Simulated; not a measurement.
Molecule: BF, net charge 0, singlet state. 
Coordinates optimised at B3LYP-D3(BJ)/def2-TZVP:
```xyz
2

B      0.0000     0.0000    -0.8132
F      0.0000     0.0000     0.4518
```

Basis-set convergence of Hartree-Fock and CCSD correlation energies (hartree) with the program. Cores are frozen in MP2, double hybrids, RPA and coupled cluster. Open shells: UHF or UKS. Spin-orbit coupling is left out. No relativistic terms.

| basis | functions | E(HF) | E(corr, CCSD) |
|---|---|---|---|
| def2-SVPD | 43 | -124.00659 | -0.27152 |
| def2-TZVPPD | 77 | -124.16237 | -0.33429 |
| def2-QZVPPD | 129 | [?] | [?] |

Q: Complete the blanks.

A: 
- def2-QZVPPD, E(HF): -124.16807
- def2-QZVPPD, E(corr, CCSD): -0.35882
